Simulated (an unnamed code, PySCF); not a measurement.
Energy difference R1 → 2 P1, each structure at its B3LYP-D3(BJ)/def2-TZVP stationary point, reached from a drawn start (curvature not checked).
R1, H8O2Si2 (SMILES O.[SiH3]O[SiH3]) (charge 0, multiplicity 1):
```xyz
12

Si     1.480     0.075    -0.667
O     -0.114     0.108    -0.228
Si    -1.618     0.073    -0.906
H      1.612     0.613    -2.042
H      2.232     0.923     0.279
H      1.982    -1.313    -0.627
H     -2.579     0.515     0.125
H     -1.944    -1.301    -1.347
H     -1.659     0.986    -2.070
O      0.248    -0.593     2.619
H      0.406     0.216     3.116
H     -0.049    -0.303     1.746
```
P1, H4OSi (SMILES O[SiH3]) (charge 0, multiplicity 1):
```xyz
6

O      1.1792    -0.5065    -0.0392
Si    -0.3992    -0.0191     0.0304
H      1.8607     0.1590    -0.1480
H     -0.9878    -0.4364     1.3225
H     -1.1603    -0.6542    -1.0684
H     -0.4926     1.4571    -0.0972
```

P less R. No zero-point or thermal terms. One arrangement of each flexible species, with no search for the lowest. No counterpoise correction.

Correlated levels freeze the cores.

The values were computed with the unnamed code; PySCF for the D3/D4 terms. No computed number here is a measurement.

Question: One of these levels gives 6.48 kcal/mol for the reaction energy. Which one is it?
(A) PBE0-D4/def2-TZVPPD
(B) PBE0/def2-TZVPPD
(C) HF/aug-cc-pV(Q+d)Z
(D) MP2/aug-cc-pV(T+d)Z

Answer: C, HF/aug-cc-pV(Q+d)Z. The others give 7.26 (PBE0/def2-TZVPPD), 9.04 (PBE0-D4/def2-TZVPPD), 10.03 (MP2/aug-cc-pV(T+d)Z)
